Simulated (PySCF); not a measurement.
# Telling isomers of C₃H₉NO₂Si₃ apart by NMR

- PBE0/pcSseg-1 with gauge-including orbitals
- structure optimised with GFN2-xTB
- run in PySCF 2.14
- no relativistic terms, a single conformation, fast rotation and ring inversion assumed for equivalent nuclei, gas phase

Referencing at the same level of theory: TMS for 1H (σ = 31.72 ppm) and 13C (σ = 186.93 ppm). Where no couplings were computed, multiplicities follow the n + 1 count of equivalent neighbours, and m marks all less simple cases (inequivalent or close neighbours, rings, F or P nearby). Acid and N–H amide carbonyl carbons lie up to 10 ppm further downfield in solution (hydrogen bonding). Shifts are as computed. Against solution values, carbons near 30 ppm lie about +3 ppm off and those near 130 ppm about +5 ppm. Of 1309 compounds with measured shifts, 239 miss one by over three times the rms of a fit or turn the order of signals round; such compounds aren't used in these exercises. OH and NH positions are gas-phase values without hydrogen bonding to other molecules.

(1) Tabulate the signals of `N#CC([SiH3])([SiH3])[SiH2]OC=O`, `O=C(O)C#C[SiH2]N([SiH3])[SiH3]` and their relative energies.

(2) What is the quickest way to tell N#CC([SiH3])([SiH3])[SiH2]OC=O from O=C(O)C#C[SiH2]N([SiH3])[SiH3]?

Results:

(1) 
```tsv
SMILES	carbon types	δC	δH	E rel. (kcal/mol)
N#CC([SiH3])([SiH3])[SiH2]OC=O	2×C 1×CH	167.7, 123.9, -11.7	8.17 (s, 1H), 5.08 (s, 2H), 4.30 (s, 6H)	0.0
O=C(O)C#C[SiH2]N([SiH3])[SiH3]	3×C	157.8, 103.9, 96.4	6.43 (br s, 1H), 5.14 (s, 2H), 4.89 (s, 6H)	12.2
```

Energies are electronic energies at PBE0/pcSseg-1 on these geometries, without zero-point or thermal terms, each for the one conformer computed, which needn't be the lowest.

(2) Both give the same number of carbon signals, but DEPT or the intensities differ. The first has a carbonyl carbon (CH) at 167.7 ppm, the second a carboxylic acid carbon (C) at 157.8 ppm. In the proton spectra the most deshielded non-exchanging signals are 8.17 (s, 1H) and 5.14 (s, 2H).

Time and hardware: of two timed runs behind this (PBE0/pcSseg-1 NMR shielding; inputs of 18 atoms), the shorter took 84 s of wall time and the longer 2.5 min, on one thread of Arm Neoverse N1 or Intel Xeon at 2.5 GHz. The hosts were shared with other jobs, which can slow a run.
